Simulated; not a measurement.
C$_{3}$H$_{11}$GaS (SMILES S.[CH3][Ga]([CH3])[CH3]), singlet, geometry from GFN2-xTB (such geometries of metal compounds can be far from the true shape); PBE/pcseg-1.

Here is a job for the program.
Input:
```yaml
crystal:
  periodic: [false, false, false]
  atoms:
    - {symbol: Ga, position_ang: [0.44692855, 0.34678190, 0.03829305]}
    - {symbol: C, position_ang: [1.63049173, -0.55118919, -1.35408944]}
    - {symbol: H, position_ang: [1.86532533, -1.58879043, -1.09515870]}
    - {symbol: H, position_ang: [2.58469694, -0.02660308, -1.46014445]}
    - {symbol: H, position_ang: [1.15798700, -0.55362657, -2.34125391]}
    - {symbol: C, position_ang: [0.69388899, -0.15928067, 2.01064959]}
    - {symbol: H, position_ang: [0.94132299, -1.21653741, 2.15882891]}
    - {symbol: H, position_ang: [-0.17779363, 0.06992027, 2.63422896]}
    - {symbol: H, position_ang: [1.52823773, 0.41258549, 2.42705112]}
    - {symbol: C, position_ang: [-0.54583181, 2.07100276, -0.40289430]}
    - {symbol: H, position_ang: [-1.31040068, 2.31818412, 0.34107293]}
    - {symbol: H, position_ang: [-1.03743982, 2.01517572, -1.37933865]}
    - {symbol: H, position_ang: [0.14225213, 2.92049976, -0.44385730]}
    - {symbol: S, position_ang: [-1.68303650, -1.27407693, -0.29772732]}
    - {symbol: H, position_ang: [-1.06233769, -2.18473965, 0.44609855]}
    - {symbol: H, position_ang: [-2.22934491, -0.69427400, 0.76702978]}
basis:
  gaussian:
    orbitals: pcseg-1.json
hamiltonian:
  xc: pbe
```
The basis file holds pcseg-1 in the JSON format of the Basis Set Exchange.

The log (banner, timings and long lists left out):

```
Functional definition: PBE
1659 factors; their error is unknown
mean field evaluation 1: about -66455.7606 eV, gradient 9.9e1 eV
mean field evaluation 2: about -66409.3006 eV, gradient 1.4e2 eV
mean field evaluation 4: about -66479.5817 eV, gradient 1.2e1 eV
mean field evaluation 8: about -66480.0463 eV, gradient 3.9e-1 eV
mean field evaluation 16: about -66479.9808 eV, gradient 5.4e-4 eV
mean field -66479.98079614 eV, -2443.0942325088 hartree, gradient 2.5e-5 eV, S^2 0.000000; 0 other end points of the search recorded, 0 dependent functions left out
reference -66479.98084189 eV, -2443.0942341899 hartree; 38, 38 occupied and 104, 104 virtual orbitals, 1659 factors
Total energy: -66479.98084189 eV, -2443.0942341899 hartree
```
